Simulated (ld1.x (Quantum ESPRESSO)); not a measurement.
Pseudopotential generation for cerium: TM, BP86, scalar-relativistic.

```
Element                 : cerium
Generator               : ld1.x (Quantum ESPRESSO) 7.5
Type                    : norm-conserving Troullier–Martins (Kleinman–Bylander form)
Functional              : BP86
Relativity              : scalar-relativistic
Frozen core             : [Kr] 4d10 5s2
Valence charge          : 10
Reference configuration : 4f1 5p6 5d1 6s0 6p0 (charge +2)
Partial waves           : 6s (bound, empty): rc 2.60 bohr; 5p (bound): rc 2.15 bohr; 4f (bound): rc 1.60 bohr; 5d (bound): rc 3.30 bohr
Local potential         : the d channel
Core correction         : Bessel-smoothed model core, default radius (core density twice the valence density)
```

All-electron outer shells of the reference configuration (BP86, scalar-relativistic, ld1.x):

| shell | level (eV) | outermost node (bohr) | outermost maximum (bohr) |
| --- | --- | --- | --- |
| 4d | -123.43 | 0.31 | 0.66 |
| 5s | -53.48 | 0.75 | 1.37 |
| 5p | -36.02 | 0.81 | 1.55 |
| 4f | -18.29 | – | 0.71 |
| 5d | -14.91 | 0.92 | 2.10 |
| 6s | -13.66 | 1.79 | 3.33 |
| 6p | -9.86 | 2.08 | 4.01 |

Problem. Estimate the cutoffs (Ry, on a coarse ladder) from which the occupation-weighted sum of valence levels, in a spherical-Bessel basis at the reference potential, stays within 10 and 1 mRy of its value at 400 Ry.

Solution. 140 Ry and 160 Ry.

Problem. Does the potential have ghost states?

Solution. Ghost state, extra bound levels that the all-electron valence spectrum of the same l lacks: s at -26.2 eV. A true bound ghost makes a file unfit for plane-wave use.

Problem. Which valence shell sets the plane-wave cutoff?

Solution. 4f: its level needs 160 Ry to come within 1 mRy, against 30 Ry for 5p.

Its largest configuration-test error is -171 meV (4f0 5p6 5d1 6s2 6p0). 1 of 7 tests not solved or not reliable. Not counted: 4f2 5p6 5d0 6s2 6p0 (solver errors, printed error -681 eV).

Cost: the run behind this needed 1.9 s (wall time) on one thread (processor not recorded).
